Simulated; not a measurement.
`C/C=C(\F)[SiH3]` → `C=C(F)[SiH3]` + `[CH2]` (triplet) at 400 K and 1 bar (formal loss of a carbene).

Calculated with an electronic-structure code (gas phase, PBE0-D4/def2-TZVP geometries, no zero-point term in ΔE). CBS: MP2 limit from def2 TZ/QZ plus the TZ coupled-cluster correction, frozen cores. This one scheme is used for every species. Triplets are unrestricted, without spin–orbit coupling.

```
          species  CCSD(T)/CBS energy (Eh)  H − E (kJ/mol)  S (J/(mol·K))
`C/C=C(\F)[SiH3]`               -507.20796           263.2          377.4
   `C=C(F)[SiH3]`               -467.94240           182.2          335.1
`[CH2]` (triplet)                -39.09499            59.0          205.7
```

H − E and S are ideal-gas, rigid-rotor, harmonic terms from PBE0-D4/def2-TZVP, with the whole ground term of open shells counted as degenerate. 1 Eh = 2625.50 kJ/mol, R = 8.31446 J/(mol·K).

Q: By hand: ΔE, ΔH, ΔS and ΔG.

A: ΔE = (-467.94240) + (-39.09499) − (-507.20796) = 0.17057 Eh = 447.8 kJ/mol. Δ(H − E) = 182.2 + 59.0 − 263.2 = -22.0, so ΔH = 425.8 kJ/mol. ΔS = 335.1 + 205.7 − 377.4 = 163.4 J/(mol·K). ΔG = 425.8 − 400 × (163.4)/1000 = 360.4 kJ/mol.

Q: By hand: the equilibrium constant, and the temperature at which ΔG would vanish if ΔH and ΔS stayed fixed.

A: log₁₀ K = −ΔG/(RT ln 10) = -47.1. ΔG = 0 at ΔH/ΔS = 2606 K, far beyond where these terms or the molecules hold.

The number of gas molecules changes by +1, which sets the sign of ΔS. A doubt of 5 kJ/mol in ΔE shifts log₁₀ K by 0.7 here. A triplet takes part, so the spin changes. These are equilibria of isolated gas molecules and say nothing of rates. Largest T1 diagnostic: 0.013 (customary marks: 0.02 for closed shells, 0.045 for open ones).

Wall times of runs on species here (3 to 12 atoms): PBE0-D4/def2-TZVP relaxation (3 runs), 2.4 to 23 s each; PBE0-D4/def2-TZVP vibrational analysis (3 runs), 1.9 s to 2.8 min each. They ran on 2 to 4 threads of various AMD EPYC and Arm Neoverse processors (where recorded). Some hosts were shared with other jobs. The program was a development build.
